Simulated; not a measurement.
Rf, configuration [Rn] 5f14 6d1 7s2 7p1 (not the ground configuration). Calculated with a radial shooting solver on a logarithmic mesh with Libxc functionals: scalar-relativistic Kohn-Sham, PBEsol, spin-unpolarised, spherical densities, point nucleus.

Radial electron density D(r) = 4 pi r^2 rho(r):

r (bohr)   D(r) (e/bohr)
0.0006727          28.63
0.0009413          41.81
0.001307           59.15
0.001814           81.15
0.002538           107.3
0.003524           132.9
0.004931           152.4
0.006845           157.6
0.009502           147.6
0.0133             135.2
0.01846            146.7
0.02562            187.5
0.03586            212.5
0.04978            183.7
0.0691             172.4
0.09669            208.6
0.1342             170.2
0.1878             140.5
0.2607             154.6
0.362              83.94
0.5065             59.14
0.7031             50.76
0.9761             28.28
1.366              13.65
1.896              4.894
2.632              1.861
3.683             0.9604
5.113             0.3727
7.155            0.08880
9.932            0.01284
13.79          0.0007679

D(r) has 5 maxima, at r = 0.00642, 0.0350, 0.101, 0.239, 0.549 bohr, and minima at 0.0141, 0.0623, 0.173, 0.479 bohr, inside which lie 1.81, 10.66, 30.29, 63.32 electrons.

Timing: the calculation behind this needed 0.25 s of wall time on one thread (processor not recorded).
